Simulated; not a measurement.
Single points on AlMe2(SiH3) (C₂H₉AlSi).

```yaml
crystal:
  periodic: [false, false, false]
  atoms:
    - {symbol: Al, position_ang: [0.087048, 0.176478, -0.007422]}
    - {symbol: C, position_ang: [2.047003, 0.170875, -0.024910]}
    - {symbol: H, position_ang: [2.481025, 1.167792, -0.204874]}
    - {symbol: H, position_ang: [2.445154, -0.520690, -0.786849]}
    - {symbol: H, position_ang: [2.436142, -0.189056, 0.944712]}
    - {symbol: C, position_ang: [-0.902279, 1.868222, -0.000224]}
    - {symbol: H, position_ang: [-0.691825, 2.434790, -0.925044]}
    - {symbol: H, position_ang: [-0.566584, 2.509624, 0.833823]}
    - {symbol: H, position_ang: [-1.994236, 1.753299, 0.079483]}
    - {symbol: Si, position_ang: [-1.117158, -1.975479, 0.018322]}
    - {symbol: H, position_ang: [-1.951749, -2.133887, 1.257749]}
    - {symbol: H, position_ang: [-0.206714, -3.166964, -0.044059]}
    - {symbol: H, position_ang: [-2.065816, -2.095014, -1.140706]}
basis:
  gaussian: {orbitals: def2-TZVP, initial_orbitals: start.molden}
hamiltonian: {xc: pbe0, dispersion: d4}
scf: {omitted_lower_state_checks: [starts]}
output: {orbitals: {seedname: orbitals}}
```

The file start.molden holds the orbitals of an earlier run on this structure, at another level or in another basis.

```sh
$ dft run in.yaml --threads 4 --pin off --events-out ev --progress --plain --max-ram 3916MiB
```

Shortened log:

```
Functional definition: PBE0
1303 factors; their error is unknown
mean field evaluation 1: about -16685.4791 eV, gradient 1.0e2 eV
mean field evaluation 2: about -16687.4351 eV, gradient 2.2e0 eV
mean field evaluation 4: about -16687.4880 eV, gradient 2.8e-1 eV
mean field evaluation 8: about -16687.4881 eV, gradient 2.0e-5 eV
mean field -16687.48810282 eV, -613.2538765930 hartree, gradient 2.0e-5 eV, S^2 0.000000; 0 other end points of the search recorded, 0 dependent functions left out
reference -16687.48814135 eV, -613.2538780091 hartree; 24, 24 occupied and 166, 166 virtual orbitals, 1303 factors
Total energy: -16687.68365402 eV, -613.2610629671 hartree
Checks for a lower state left out: starts
```

Run time 2.1 s (4 threads of Arm Neoverse V1 on a shared host).

As the first input, with `hamiltonian: {xc: {name: BLYP}, dispersion: d4}` (abridged; 1.6 s):

```
Functional definition: BLYP
mean field -16695.15803307 eV, -613.5357413306 hartree, gradient 9.6e-6 eV, S^2 0.000000
Total energy: -16695.64064542 eV, -613.5534770075 hartree
Checks for a lower state left out: starts
```

First input, but with `gaussian: {orbitals: STO-3G}`, `hamiltonian: {xc: hf}` (abridged; 0.1 s):

```
Functional definition: HF
mean field -16454.82641415 eV, -604.7037172380 hartree, gradient 2.2e-5 eV, S^2 0.000000
Total energy: -16454.82641415 eV, -604.7037172380 hartree
Checks for a lower state left out: starts
```

The first input with `hamiltonian: {xc: {name: PBE-QIDH}}` and without the key `output` (abridged; 3.5 s):

```
Functional definition: PBE-QIDH
mean field -16676.58921842 eV, -612.8533499789 hartree, gradient 1.4e-6 eV, S^2 0.000000
12 core orbitals not correlated: weight in the atoms' cores, before any rotation towards them, 1.000 or more for the frozen orbitals, at most 0.000 for the correlated occupied ones
second order -16.76484904 eV of doubles, -0.00000000 eV of singles
Total energy: -16682.17751706 eV, -613.0587161660 hartree
Checks for a lower state left out: starts
```

As the first input, with `hamiltonian: {xc: {name: BHLYP}, dispersion: d4}` (abridged; 2.2 s):

```
Functional definition: BHLYP
mean field -16695.32435130 eV, -613.5418534132 hartree, gradient 9.0e-6 eV, S^2 0.000000
Total energy: -16695.62320960 eV, -613.5528362529 hartree
Checks for a lower state left out: starts
```

As the first input, with `gaussian: {orbitals: def2-TZVPD, initial_orbitals: start.molden}`, `hamiltonian: {xc: pbe, dispersion: d4}` (abridged; 2.4 s):

```
Functional definition: PBE
mean field -16685.53107382 eV, -613.1819571037 hartree, gradient 1.9e-5 eV, S^2 0.000000
Total energy: -16685.75810768 eV, -613.1903004441 hartree
Checks for a lower state left out: starts
```

As the first input, with `hamiltonian: {xc: r2scan, dispersion: d4}` (abridged; 2.8 s):

```
Functional definition: r2SCAN
mean field -16693.81021705 eV, -613.4862100056 hartree, gradient 2.5e-5 eV, S^2 0.000000
Total energy: -16693.86969498 eV, -613.4883957790 hartree
Checks for a lower state left out: starts
```

Geometry: PBE0-D4/def2-SVP.

Correlated methods freeze 12 core orbitals.
